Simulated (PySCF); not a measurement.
## Finite-field polarisability of Pd (palladium, neutral)

[Kr] 4d10, closed-shell 1S. Calculation: PySCF 2.14, in ANO-RCC-VTZP; the spin-free X2C one-electron Hamiltonian (Gaussian nucleus). Frozen: [Kr]. Energy changes in a uniform field (μhartree):

| axis | F (au) | HF | MP2 | CCSD | CCSD(T) |
| --- | --- | --- | --- | --- | --- |
| x | 0.0035 | -98.956 | -117.372 | -109.768 | -115.204 |
| x | 0.007 | -396.168 | -470.151 | -439.701 | -461.611 |

Problem. Derive α along x at CCSD(T) from the two fields.

Solution. With ΔE = −αF²/2 − γF⁴/24, α = −(16 ΔE(F) − ΔE(2F))/(6F²) = 18.80 bohr³.

Problem. And the mean polarisability at each level?

Solution. HF 16.15, MP2 19.15, CCSD 17.91, CCSD(T) 18.80 bohr³. Reference: 26.14 ± 0.1 bohr³ (recommended; Schwerdtfeger and Nagle, table of static dipole polarizabilities (2023 update)).

CCSD(T) lies more than 5 % below the reference, which points to too few diffuse and polarisation functions.

The basis has no added diffuse functions, which lowers α.
